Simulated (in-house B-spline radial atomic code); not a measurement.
Inner levels of neptunium as electrons are removed. A shift is the extra binding of the orbital against the neutral atom ([Rn] 5f4 6d1 7s2). The density at the nucleus is averaged over the nuclear charge. Computed with a B-spline radial code for spherical atoms: Dirac-Hartree-Fock, average of the configuration, finite nuclei.

```json
{"ion": "Np58+", "configuration": "[Ar] 3d10 4s2 4p5", "shift of 3p1/2 (eV)": "3201.09", "shift of 2s1/2 (eV)": "3337.23", "shift of 3d5/2 (eV)": "3190.79", "radius of 3p1/2 (bohr)": "0.13377", "radius of 2s1/2 (bohr)": "0.055515", "radius of 3d5/2 (bohr)": "0.13512", "Σ<r²> (bohr²)": "1.1136"}
{"ion": "Np59+", "configuration": "[Ar] 3d10 4s2 4p4", "shift of 3p1/2 (eV)": "3299.04", "shift of 2s1/2 (eV)": "3447.96", "shift of 3d5/2 (eV)": "3289.5", "radius of 3p1/2 (bohr)": "0.13366", "radius of 2s1/2 (bohr)": "0.055503", "radius of 3d5/2 (bohr)": "0.13494", "Σ<r²> (bohr²)": "1.0079"}
{"ion": "Np60+", "configuration": "[Ar] 3d10 4s2 4p3", "shift of 3p1/2 (eV)": "3397.68", "shift of 2s1/2 (eV)": "3559.6", "shift of 3d5/2 (eV)": "3388.91", "radius of 3p1/2 (bohr)": "0.13355", "radius of 2s1/2 (bohr)": "0.055491", "radius of 3d5/2 (bohr)": "0.13475", "Σ<r²> (bohr²)": "0.90384"}
{"ion": "Np61+", "configuration": "[Ar] 3d10 4s2 4p2", "shift of 3p1/2 (eV)": "3497.01", "shift of 2s1/2 (eV)": "3672.16", "shift of 3d5/2 (eV)": "3489.03", "radius of 3p1/2 (bohr)": "0.13343", "radius of 2s1/2 (bohr)": "0.055479", "radius of 3d5/2 (bohr)": "0.13457", "Σ<r²> (bohr²)": "0.80141"}
{"ion": "Np62+", "configuration": "[Ar] 3d10 4s2 4p1", "shift of 3p1/2 (eV)": "3597.02", "shift of 2s1/2 (eV)": "3785.63", "shift of 3d5/2 (eV)": "3589.84", "radius of 3p1/2 (bohr)": "0.13332", "radius of 2s1/2 (bohr)": "0.055467", "radius of 3d5/2 (bohr)": "0.13438", "Σ<r²> (bohr²)": "0.70058"}
{"ion": "Np63+", "configuration": "[Ar] 3d10 4s2", "shift of 3p1/2 (eV)": "3697.72", "shift of 2s1/2 (eV)": "3900.02", "shift of 3d5/2 (eV)": "3691.36", "radius of 3p1/2 (bohr)": "0.1332", "radius of 2s1/2 (bohr)": "0.055455", "radius of 3d5/2 (bohr)": "0.13419", "Σ<r²> (bohr²)": "0.60132"}
{"ion": "Np64+", "configuration": "[Ar] 3d10 4s1", "shift of 3p1/2 (eV)": "3801.97", "shift of 2s1/2 (eV)": "4015", "shift of 3d5/2 (eV)": "3795.91", "radius of 3p1/2 (bohr)": "0.13307", "radius of 2s1/2 (bohr)": "0.055451", "radius of 3d5/2 (bohr)": "0.13399", "Σ<r²> (bohr²)": "0.51058"}
{"ion": "Np65+", "configuration": "[Ar] 3d10", "shift of 3p1/2 (eV)": "3906.86", "shift of 2s1/2 (eV)": "4130.8", "shift of 3d5/2 (eV)": "3901.12", "radius of 3p1/2 (bohr)": "0.13294", "radius of 2s1/2 (bohr)": "0.055446", "radius of 3d5/2 (bohr)": "0.13379", "Σ<r²> (bohr²)": "0.42112"}
{"ion": "Np66+", "configuration": "[Ar] 3d9", "shift of 3p1/2 (eV)": "?", "shift of 2s1/2 (eV)": "?", "shift of 3d5/2 (eV)": "?", "radius of 3p1/2 (bohr)": "?", "radius of 2s1/2 (bohr)": "?", "radius of 3d5/2 (bohr)": "?", "Σ<r²> (bohr²)": "?"}
{"ion": "Np67+", "configuration": "[Ar] 3d8", "shift of 3p1/2 (eV)": "4241.87", "shift of 2s1/2 (eV)": "4562.85", "shift of 3d5/2 (eV)": "4249.84", "radius of 3p1/2 (bohr)": "0.13188", "radius of 2s1/2 (bohr)": "0.055386", "radius of 3d5/2 (bohr)": "0.13218", "Σ<r²> (bohr²)": "0.37348"}
{"ion": "Np68+", "configuration": "[Ar] 3d7", "shift of 3p1/2 (eV)": "4411.42", "shift of 2s1/2 (eV)": "4782.1", "shift of 3d5/2 (eV)": "4426.55", "radius of 3p1/2 (bohr)": "0.13136", "radius of 2s1/2 (bohr)": "0.055356", "radius of 3d5/2 (bohr)": "0.13139", "Σ<r²> (bohr²)": "0.35048"}
{"ion": "Np69+", "configuration": "[Ar] 3d6", "shift of 3p1/2 (eV)": "?", "shift of 2s1/2 (eV)": "?", "shift of 3d5/2 (eV)": "?", "radius of 3p1/2 (bohr)": "?", "radius of 2s1/2 (bohr)": "?", "radius of 3d5/2 (bohr)": "?", "Σ<r²> (bohr²)": "?"}
{"ion": "Np70+", "configuration": "[Ar] 3d5", "shift of 3p1/2 (eV)": "?", "shift of 2s1/2 (eV)": "?", "shift of 3d5/2 (eV)": "?", "radius of 3p1/2 (bohr)": "?", "radius of 2s1/2 (bohr)": "?", "radius of 3d5/2 (bohr)": "?", "Σ<r²> (bohr²)": "?"}
{"ion": "Np71+", "configuration": "[Ar] 3d4", "shift of 3p1/2 (eV)": "4928.24", "shift of 2s1/2 (eV)": "5452.66", "shift of 3d5/2 (eV)": "4966.1", "radius of 3p1/2 (bohr)": "0.12979", "radius of 2s1/2 (bohr)": "0.055259", "radius of 3d5/2 (bohr)": "0.12908", "Σ<r²> (bohr²)": "0.28463"}
{"ion": "Np72+", "configuration": "[Ar] 3d3", "shift of 3p1/2 (eV)": "5103.23", "shift of 2s1/2 (eV)": "5680.44", "shift of 3d5/2 (eV)": "5149.09", "radius of 3p1/2 (bohr)": "0.12928", "radius of 2s1/2 (bohr)": "0.055225", "radius of 3d5/2 (bohr)": "0.12833", "Σ<r²> (bohr²)": "0.26367"}
```

Problem. Fill in the row of Np66+.

Solution. shift of 3p1/2 (eV): 4073.68; shift of 2s1/2 (eV): 4345.75; shift of 3d5/2 (eV): 4074.69; radius of 3p1/2 (bohr): 0.13241; radius of 2s1/2 (bohr): 0.055416; radius of 3d5/2 (bohr): 0.13298; Σ<r²> (bohr²): 0.39702.

Problem. Fill in the row of Np69+.

Solution. shift of 3p1/2 (eV): 4582.33; shift of 2s1/2 (eV): 5003.48; shift of 3d5/2 (eV): 4604.83; radius of 3p1/2 (bohr): 0.13084; radius of 2s1/2 (bohr): 0.055324; radius of 3d5/2 (bohr): 0.13061; Σ<r²> (bohr²): 0.32802.

Problem. Fill in the row of Np70+.

Solution. shift of 3p1/2 (eV): 4754.6; shift of 2s1/2 (eV): 5227.01; shift of 3d5/2 (eV): 4784.69; radius of 3p1/2 (bohr): 0.13031; radius of 2s1/2 (bohr): 0.055292; radius of 3d5/2 (bohr): 0.12984; Σ<r²> (bohr²): 0.30607.

Time and hardware: 16 timed runs behind this took 0.34 to 2.2 s of wall time each (median 0.57 s), on one thread (processor not recorded).
